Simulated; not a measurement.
Reactions of C2H7AlBFO, SMILES `[BH2][Al]([CH2]F)[O]C`.

Program: an electronic-structure code. Geometries: PBE0-D4/def2-TZVP. ΔE: electronic, gas phase. CBS: MP2 limit from def2 TZ/QZ plus the TZ coupled-cluster correction, frozen cores. This one scheme is used for every species, atoms too. Functionals use def2-TZVPP. No spin–orbit coupling; open shells (•) take unrestricted orbitals. Spin–orbit coupling would lower the free atoms: a little for Al, B, C, F, O. For Se outer-core shells are correlated without core-valence functions, so the limit isn't a true one: a few kJ/mol of doubt a bond, and 10 to 20 or more in all where bonds break to atoms. Scalar relativity is left out up to krypton. One conformer a species, not always the lowest.

```
                                                                           reaction  PBE-D4 (kcal/mol)  HF/CBS(def2) (kcal/mol)  ωB97X-V (kcal/mol)  CCSD(T)/CBS(def2) (kcal/mol)
                         `[BH2][Al]([CH2]F)[O]C` → Al• + B• + 2 C• + F• + 7 H• + O•             1131.5                    824.4              1116.0                        1111.4
                               `[BH2][Al]([CH2]F)[O]C` → `[BH2][AlH][O]C` + `[CH]F`               95.2                     78.7                92.0                          91.1
                             `[BH2][Al]([CH2]F)[O]C` + H₂ → `[BH2][AlH][O]C` + `CF`               -7.5                    -15.9                -9.4                          -9.0
                 `[BH2][Al]([CH2]F)[O]C` + `N=CCl` → `B/N=C\Cl` + `C[O][AlH][CH2]F`              -39.4                    -33.8               -35.6                         -35.3
                           `[BH2][Al]([CH2]F)[O]C` + H₂O → `OCF` + `[BH2][AlH][O]C`                5.7                      1.3                 4.5                           7.4
               `[BH2][Al]([CH2]F)[O]C` + `CC(=O)O` → `BOC(C)=O` + `C[O][AlH][CH2]F`              -31.3                    -35.4               -33.0                         -33.3
                             `[BH2][Al]([CH2]F)[O]C` + H₂ → `C[O][AlH][CH2]F` + BH₃               -8.1                    -16.9               -11.2                         -10.5
                           `[BH2][Al]([CH2]F)[O]C` + H₂O → `BO` + `C[O][AlH][CH2]F`              -41.3                    -43.7               -42.2                         -40.7
`[BH2][Al]([CH2]F)[O]C` + `[F][Zn][CH2]Cl` → `B[CH](Cl)[Zn][F]` + `C[O][AlH][CH2]F`              -20.2                    -13.7               -17.2                         -18.5
              `[BH2][Al]([CH2]F)[O]C` + `O=C[SeH]` → `B[Se]C=O` + `C[O][AlH][CH2]F`              -29.5                    -27.0               -28.6                         -30.2
```

Largest T1 diagnostic: 0.018, for Al•.

Wall-clock times of runs on species here (2 to 13 atoms): PBE-D4/def2-TZVPP single point (18 runs), 0.1 to 3.5 s each; PBE0-D4/def2-TZVPP single point (18 runs), 0.05 to 4.3 s each; wB97X-V/def2-TZVPP single point (18 runs), 0.15 to 12 s each; CCSD(T)/def2-TZVPP single point (16 runs), 0.1 s to 18 min each; PBE0-D4/def2-TZVP relaxation (18 runs), 0.15 to 75 s each; PBE0-D4/def2-TZVP vibrational analysis (15 runs), 0.15 s to 2.2 min each. They ran on 2 to 4 threads of various Arm Neoverse and Intel Xeon processors (where recorded). Some hosts were shared, and the program was a development build.
